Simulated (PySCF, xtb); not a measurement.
CH₈FN₃Si, SMILES [Si](N)(N)(CF)N.

GFN2-xTB (xtb) at its own geometry gives an orbital gap of 7.25 eV and a dipole moment of 2.16 D.

The structure is a stationary point at PBE0-D3(BJ)/def2-SVP. This is a generated structure with no PubChem entry under its InChIKey; it may be hypothetical. One conformer was computed; it need not be the lowest.

**Question.** What does PBE0/def2-TZVP run with PySCF give? (An estimate is asked for; the answer gives what the named calculation found.)

**Answer.** gap 7.92 eV (levels -7.12 and 0.81 eV), dipole 1.52 D.
